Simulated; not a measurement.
Reactions of C₄H₆O, SMILES `C/C=C/C=O`.

Computed with an electronic-structure code on PBE0-D4/def2-TZVP structures; ΔE is electronic, products minus reactants. CCSD(T)/CBS is the MP2 limit (def2-TZVPP, def2-QZVPP) plus CCSD(T) − MP2 in def2-TZVPP, frozen cores. This one scheme is used for every species, atoms too. Double bonds are as drawn, so ΔE can hold a change between cis and trans. Open shells (•) are unrestricted, without spin–orbit coupling. Spin–orbit coupling would lower the free atoms: a little for C, O. For Br outer-core shells are correlated without core-valence functions, so the limit isn't a true one: a few kJ/mol of doubt a bond, and 10 to 20 or more in all where bonds break to atoms. Scalar relativity is left out up to krypton. One conformer a species, not always the lowest.

(1) Order these by ΔE at CCSD(T)/CBS, lowest first. (An estimate is asked.)
A. `C/C=C/C=O` → 4 C• + 6 H• + O•
B. `C/C=C/C=O` → `C=CCC=O`
C. `C/C=C/C=O` → `C=C/C=C\O`
D. `C/C=C/C=O` → `C=CC(C)=O`
E. `C/C=C/C=O` → `C#CCOC`
F. `C/C=C/C=O` → `CC1=COC1`
G. `C/C=C/C=O` + `COC=O` → `C/C=C/C(=O)OC` + `C=O`
H. `C/C=C/C=O` + HBr → `C/C=C/Br` + `C=O`

Largest T1 diagnostic: 0.015, for `C=O`.

Answers

(1) D (-0.09 eV), G (+0.15 eV), B (+0.29 eV), C (+0.41 eV), H (+0.70 eV), F (+1.23 eV), E (+1.81 eV), A (+48.70 eV).

Wall times of runs on species here: PBE0-D4/def2-TZVP vibrational analysis (7 runs), 3.5 s to 4.3 min each. They ran on 2 to 4 threads of AMD EPYC 7R13 or Arm Neoverse V1 (where recorded), plus one NVIDIA H100 GPU for one of the runs. Some shared hosts and GPUs; development build.
